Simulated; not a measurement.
Values are calculated unless marked as measured or tabulated.
Correlation energies from several functionals, in hartree. Species: Ge2+ [Ar] 3d10 4s2; Ga+ [Ar] 3d10 4s2; Rn [Rn]; Ca19+ 1s1; Te4+ [Kr] 4d10 5s2. Code: a radial shooting solver on a logarithmic mesh with Libxc functionals. Model: non-relativistic Kohn-Sham, r2SCAN, spin-polarised, spherical densities, point nucleus; meta-GGA in the generalised Kohn-Sham scheme. Every spin shell is full or empty, so the densities are truly spherical. Functionals are evaluated on that one density, not self-consistently.

functional,Ge2+,Ga+,Rn,Ca19+,Te4+
PW92,-2.7684,-2.7148,-8.9915,-0.059648,-4.7785
VWN5,-2.7815,-2.7276,-9.0270,-0.059563,-4.7994
Chachiyo,-2.7280,-2.6740,-8.8947,-0.059312,-4.7188
PBEsol,-1.6696,-1.6424,-5.9537,-0.0086939,-2.9930
LYP,-1.4786,-1.4573,-4.6678,0,-2.5128
PW91,-1.5852,-1.5570,-5.7083,-0.010268,-2.8657
TPSS,-1.4614,-1.4371,-5.3234,0,-2.6492
revTPSS,-1.4835,-1.4602,-5.3689,0,-2.6779
SCAN,-1.4706,-1.4500,-5.3419,0,-2.6380
r2SCAN,-1.4802,-1.4589,-5.3618,0,-2.6529
B95,-1.7623,-1.7223,-6.6058,0,-3.2655
Tao-Mo,-1.3926,-1.3680,-5.2061,0,-2.5607

Timing: 5 timed runs behind this took 0.08 to 0.38 s of wall time each (median 0.27 s), on one thread of Arm Neoverse N1. The hosts were shared with other jobs.
